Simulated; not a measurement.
`[OH][Zr]([OH])([F])[F]` + `[SeH]C1C[SiH2]1` → `[OH][Zr]([F])([F])[SeH]` + `OC1C[SiH2]1`  (redistribution)

Program: an electronic-structure code. Geometries: PBE0-D4/def2-TZVP. ΔE: electronic, gas phase. CBS: MP2 limit from def2 TZ/QZ plus the TZ coupled-cluster correction, frozen cores. Functionals use def2-TZVPP. def2 core potentials past Kr. For Se, Zr outer-core shells are correlated without core-valence functions, which leaves a few kJ/mol of doubt a bond. Scalar relativity is left out up to krypton. Each species was taken in one conformer, which may not be the lowest.

```json
{"level": "PBE0-D4", "ΔE (kJ/mol)": "78.7", "difference from CCSD(T)/CBS": "-11.9"}
{"level": "ωB97X-V", "ΔE (kJ/mol)": "87.5", "difference from CCSD(T)/CBS": "-3.1"}
{"level": "ωB97M-V", "ΔE (kJ/mol)": "86.9", "difference from CCSD(T)/CBS": "-3.7"}
{"level": "B2PLYP", "ΔE (kJ/mol)": "87.2", "difference from CCSD(T)/CBS": "-3.4"}
{"level": "PBE", "ΔE (kJ/mol)": "74.8", "difference from CCSD(T)/CBS": "-15.8"}
{"level": "r2SCAN", "ΔE (kJ/mol)": "79.3", "difference from CCSD(T)/CBS": "-11.3"}
{"level": "PBE0", "ΔE (kJ/mol)": "76.6", "difference from CCSD(T)/CBS": "-14.0"}
{"level": "HF/def2-TZVPP", "ΔE (kJ/mol)": "82.2", "difference from CCSD(T)/CBS": "-8.4"}
{"level": "MP2/def2-TZVPP", "ΔE (kJ/mol)": "98.2", "difference from CCSD(T)/CBS": "7.6"}
{"level": "SCS-MP2/def2-TZVPP", "ΔE (kJ/mol)": "96.9", "difference from CCSD(T)/CBS": "6.3"}
{"level": "CCSD(T)/def2-TZVPP", "ΔE (kJ/mol)": "88.3", "difference from CCSD(T)/CBS": "-2.3"}
{"level": "HF/def2-QZVPP", "ΔE (kJ/mol)": "82.4", "difference from CCSD(T)/CBS": "-8.2"}
{"level": "MP2/def2-QZVPP", "ΔE (kJ/mol)": "99.6", "difference from CCSD(T)/CBS": "9.0"}
{"level": "SCS-MP2/def2-QZVPP", "ΔE (kJ/mol)": "98.6", "difference from CCSD(T)/CBS": "8.0"}
{"level": "HF/CBS(def2)", "ΔE (kJ/mol)": "82.4", "difference from CCSD(T)/CBS": "-8.2"}
{"level": "CCSD/CBS(def2)", "ΔE (kJ/mol)": "91.8", "difference from CCSD(T)/CBS": "1.2"}
{"level": "CCSD(T)/CBS", "ΔE (kJ/mol)": "90.6", "difference from CCSD(T)/CBS": "0"}
```

Largest T1 diagnostic among the species: 0.017.

In def2-TZVPP, CCSD(T) changes the Hartree–Fock value by +6.1 kJ/mol (the triples alone add −1.2 kJ/mol) and MP2 changes it by +16.0 kJ/mol. The D4 term adds +4.3 kJ/mol with B3LYP and +2.1 kJ/mol with PBE0; it sums over pairs of atoms, weighted by their polarisabilities, and B3LYP, whose exchange is more repulsive, gets the larger term.

B3LYP here is the variant with VWN-RPA as its local correlation; programs differ in this.

CCSD(T)/CBS has its own doubt, a few kJ/mol and more with outer-core shells, so smaller differences from it don't rank the levels.

Wall times of runs on species here (7 to 10 atoms): PBE0-D4/def2-TZVPP single point (4 runs), 2 to 7 s each on 2 to 4 threads; B97M-V/def2-TZVPP single point (2 runs), 4.9 to 8 s each on 2 to 4 threads; wB97M-V/def2-TZVPP single point (4 runs), 6.5 to 24 s each on 2 to 4 threads; MP2/def2-QZVPP single point (4 runs), 10 to 18 s each on 2 to 4 threads, plus one NVIDIA H100 GPU for one of the runs; CCSD(T)/def2-TZVPP single point (4 runs), 12 s to 2.5 min each on 2 to 4 threads, plus one NVIDIA H100 GPU for one of the runs; PBE0-D4/def2-TZVP vibrational analysis (2 runs), 71 to 85 s each on 2 to 4 threads. They ran on various AMD EPYC, Arm Neoverse and Intel Xeon processors. The hosts and some GPUs were shared, so the times are rough. The program was a development build.
